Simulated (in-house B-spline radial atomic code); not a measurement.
RPA and G0W0 for the flerovium ion Fl²⁺, [Rn] 5f14 6d10 7s2, as one setting changes: the share of exact exchange in the PBE hybrid start. A dash marks a level of low quasi-particle weight. Computed with a B-spline radial code for spherical atoms: all electrons, scalar-relativistic (spin-free one-electron X2C), finite nucleus, each spin shell either full or empty, empty states to l = 9 with an (l + 1/2)⁻⁴ tail; G0W0 by contour deformation at full frequency.

The configuration is carried over from the isoelectronic series.

Without the two-electron picture change, the correlation of inner shells comes somewhat too large for so heavy an element.

```csv
share of exact exchange in the PBE hybrid start,mean-field level (eV),G0W0 level (eV),RPA correlation (Eh)
0,-30.34,7s -35.96,-11.119
0.1,-30.81,7s -35.92,-11.053
0.2,-31.29,7s -35.87,-10.988
0.3,-31.76,7s -35.83,-10.925
0.4,?,?,?
0.5,?,?,?
0.6,-33.18,7s -35.70,-10.743
0.7,-33.66,7s -35.65,-10.685
0.8,-34.13,7s -35.60,-10.628
0.9,-34.60,7s -35.56,-10.572
1,-35.07,7s -35.51,-10.517
```

Task: What belongs in the row for 0.4?

Result: mean-field level (eV): -32.24; G0W0 level (eV): 7s -35.79; RPA correlation (Eh): -10.863.

Task: What belongs in the row for 0.5?

Result: mean-field level (eV): -32.71; G0W0 level (eV): 7s -35.74; RPA correlation (Eh): -10.802.

Cost: 9 timed runs behind this took 22 to 43 s of wall time each (median 22 s), on one thread (processor not recorded).
